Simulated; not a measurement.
Results of a calculation; reference values are marked as such.
Species: neutral roentgenium. Configuration: [Rn] 5f14 6d9 7s1 7d1 (a chosen configuration; the ground configuration is not known). Level of theory: scalar-relativistic Kohn-Sham, PBE, spin-polarised, spherical densities, finite nucleus; open shells are filled with parallel spins first (spin-orbit coupling, left out, can overturn this in heavy ions); Fermi nuclear charge, rms radius 6.05 fm (estimated from 0.836 A^(1/3) + 0.57 fm) (a radial shooting solver on a logarithmic mesh with Libxc functionals).

Local quantities along the radius. ELF = 1/(1 + alpha^2) is the electron localisation function; alpha = (tau - tau_W)/tau_unif compares the Pauli kinetic energy density with that of the uniform gas (summed over spins); r v_xc is r times the local exchange-correlation potential of spin up (hartree bohr); 4 pi r^2 rho is in e/bohr. tau is taken from the large components.

| r (bohr) | ELF | alpha | r v_xc | 4 pi r^2 rho |
|---|---|---|---|---|
| 0.0005377 | 1.000 | 0.01148 | -0.1683 | 33.69 |
| 0.0007707 | 1.000 | 0.01466 | -0.1928 | 49.60 |
| 0.001096 | 1.000 | 0.01951 | -0.2241 | 70.37 |
| 0.001558 | 0.999 | 0.02756 | -0.2639 | 96.34 |
| 0.002233 | 0.998 | 0.04261 | -0.3130 | 126.4 |
| 0.003176 | 0.995 | 0.07266 | -0.3665 | 154.2 |
| 0.004516 | 0.980 | 0.1420 | -0.4195 | 172.2 |
| 0.006472 | 0.902 | 0.3293 | -0.4648 | 172.0 |
| 0.009203 | 0.610 | 0.7997 | -0.4950 | 155.8 |
| 0.01319 | 0.339 | 1.397 | -0.5221 | 146.6 |
| 0.01876 | 0.477 | 1.048 | -0.6323 | 174.9 |
| 0.02667 | 0.733 | 0.6033 | -0.8008 | 223.6 |
| 0.03823 | 0.665 | 0.7099 | -0.8856 | 220.7 |
| 0.05436 | 0.354 | 1.352 | -0.8886 | 183.6 |
| 0.07791 | 0.588 | 0.8371 | -1.119 | 218.0 |
| 0.1108 | 0.633 | 0.7611 | -1.246 | 210.9 |
| 0.1575 | 0.344 | 1.382 | -1.200 | 156.2 |
| 0.2258 | 0.694 | 0.6639 | -1.524 | 178.2 |
| 0.321 | 0.415 | 1.187 | -1.347 | 99.13 |
| 0.4565 | 0.512 | 0.9766 | -1.417 | 73.13 |
| 0.6543 | 0.585 | 0.8420 | -1.502 | 58.36 |
| 0.9303 | 0.443 | 1.122 | -1.336 | 29.38 |
| 1.333 | 0.553 | 0.8982 | -1.274 | 15.52 |
| 1.896 | 0.468 | 1.067 | -1.140 | 6.651 |
| 2.696 | 0.305 | 1.508 | -0.8900 | 1.988 |
| 3.864 | 0.046 | 4.558 | -0.5833 | 0.3076 |
| 5.495 | 0.006 | 13.04 | 0.2442 | 0.07111 |
| 7.813 | 0.062 | 3.896 | -0.6125 | 0.1139 |
| 11.2 | 0.082 | 3.338 | -0.6745 | 0.09826 |
| 15.92 | 0.021 | 6.799 | -0.4622 | 0.02377 |
| 22.82 | 0.001 | 33.70 | -0.2962 | 0.001503 |

On this mesh the ELF has minima near r = 0.013, 0.054, 0.16, 0.38, 0.93, 5.5 bohr, which separate the shells, and maxima near 0.032 (0.75), 0.093 (0.69), 0.23 (0.69), 0.55 (0.65), 1.3 (0.55).

Self-consistent cycle (total energy in hartree, residual of the potential): 1: -45781.05387, 2e+01; 2: -45784.93578, 1e+01; 3: -45781.93825, 2e+00; 4: -45780.81545, 2e-01; 5: -45780.81399, 2e-02; 6: -45780.82051, 6e-03; 7: -45780.82068, 1e-03; 8: -45780.82072, 5e-04; 9: -45780.82074, 1e-04; 10: -45780.82072, 1e-04; 11: -45780.82073, 2e-05; 12: -45780.82073, 4e-06; 13: -45780.82073, 3e-06; 14: -45780.82073, 5e-07; 15: -45780.82073, 3e-07; 16: -45780.82073, 1e-07; 17: -45780.82073, 5e-08; 18: -45780.82073, 3e-08; 19: -45780.82073, 4e-09.

The calculation behind this took 4.9 s of wall time on one thread (processor not recorded).
